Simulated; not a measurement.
Cartesian coordinates in Å:
```
C -0.632 -1.029 -0.363
Si 0.467 0.307 0.299
O 0.575 0.267 1.947
O -0.088 1.711 -0.338
H -0.283 -2.009 -0.035
H -0.638 -0.998 -1.455
H -1.656 -0.885 -0.013
H 1.924 0.108 0.018
H 0.330 2.528 -0.061
```

Total charge 0; spin multiplicity 2.

(1) List the PBE/def2-TZVPP orbital energies in eV. (Estimate.)

## Answers

(1) Computed: α occupied: -1780.31, -510.89, -510.51, -269.04, -137.94, -94.70, -94.68, -94.65, -25.32, -23.76, -17.75, -13.79, -11.58, -10.50, -10.17, -9.53, -9.31, -8.83, -8.03, -7.58, -7.28. α empty: -0.11, 0.44, 0.82, 1.79, 1.88, 2.26, 2.39, 2.88. β occupied: -1780.32, -510.51, -510.39, -269.01, -137.95, -94.70, -94.69, -94.65, -25.29, -22.56, -17.67, -13.75, -11.30, -10.40, -10.11, -9.26, -8.98, -8.19, -7.66, -6.88. β empty: -5.97, -0.08, 0.51, 0.92, 1.84, 2.00, 2.30, 2.49. ⟨S²⟩ = 0.753.
